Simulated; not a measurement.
Polarisability of the iron ion Fe+, [Ar] 3d6 4s1, at imaginary frequency. Method: non-relativistic Kohn-Sham, PBE, spin-polarised, spherical densities, point nucleus; open shells are filled with parallel spins first; computed with a radial shooting solver on a logarithmic mesh with Libxc functionals. Response by self-consistent Sternheimer equations with the Hartree and adiabatic LDA kernel.

w (hartree),alpha1(iw) (bohr^3)
0.00266,25.24
0.0143,25.14
0.0360,24.60
0.0697,23.02
0.118,19.90
0.186,15.55
0.280,11.09
0.413,7.494
0.605,4.950
0.892,3.231
1.35,2.050
2.12,1.206
3.59,0.6057
6.94,0.2260
17.5,0.04834

Static values: alpha1 = 25.24 bohr^3 (3.740 angstrom^3; uncoupled 35.74). C6 = 125.6, triple-dipole C9 = 2185 atomic units. One-pole (London) frequency 4 C6 / (3 alpha1^2) = 0.263 hartree, against 0.473 for minus the highest occupied eigenvalue.

The calculation behind this took 3.2 s of wall time on one thread (processor not recorded).
